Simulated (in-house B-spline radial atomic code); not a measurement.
Rn⁶⁺. Computed with a B-spline radial atomic code. Model: all-electron spherical atom, spin shells full or empty, radial basis limit, no spin-orbit coupling, Breit or QED, empty-state partial waves extrapolated as (l+1/2)^-4, RPA, G0W0 and static COHSEX of the highest shell as one setting changes (uncorrelated shells keep exact exchange).

Empty levels are discrete states of a finite basis, so the steps are uneven.

Without the two-electron picture change, core correlation of heavy ions comes too large.

Given: element Rn; charge 6; filled core Xe; hamiltonian one-electron scalar X2C; mean-field start Hartree-Fock; highest l of empty states 9; nuclear rms radius 5.6915 fm; lowest nl shells left uncorrelated 12; highest mean-field shell 6s; box radius 9.29 bohr.

Shell: 4f 7 7, 5d 5 5, 6s 1 1 (electrons up and down).

```
highest empty level kept (hartree)  RPA correlation energy (hartree)  G0W0 level (eV)  G0W0 minus most complete (meV)  COHSEX level (eV)  linearised minus solved G0W0 (meV)
                             16.33                          -0.52695          -90.665                            90.8            -92.289                                 0.5
                             32.67                          -0.56668          -90.725                              30            -92.442                                 0.5
                             57.17                          -0.58527          -90.744                            11.6            -92.492                                 0.5
                                98                                 ?                ?                               ?                  ?                                   ?
                            163.33                          -0.59245          -90.754                             1.5            -92.522                                 0.5
                               294                          -0.59303          -90.755                             0.6            -92.526                                 0.5
                               490                          -0.59323          -90.755                             0.2            -92.528                                 0.5
                               980                                 ?                ?                               ?                  ?                                   ?
                              1960                          -0.59339          -90.755                               0            -92.529                                 0.5
                            4083.3                           -0.5934          -90.755                               0            -92.529                                 0.5
                              9800                           -0.5934          -90.755                               0            -92.529                                 0.5
                             32667                           -0.5934          -90.755                               0            -92.529                                 0.5
```

Problem. What follows for highest empty level kept = 98?

Solution. RPA correlation energy -0.59077 hartree; G0W0 level -90.751 eV; G0W0 minus most complete 4.4 meV; COHSEX level -92.514 eV; linearised minus solved G0W0 0.5 meV.

Problem. What follows for highest empty level kept = 980?

Solution. RPA correlation energy -0.59335 hartree; G0W0 level -90.755 eV; G0W0 minus most complete 0.1 meV; COHSEX level -92.528 eV; linearised minus solved G0W0 0.5 meV.

Time and hardware: 12 timed runs behind this took 1.3 to 1.7 s of wall time each (median 1.6 s), on one thread of Arm Neoverse N1. The hosts were shared with other jobs, which can slow a run.
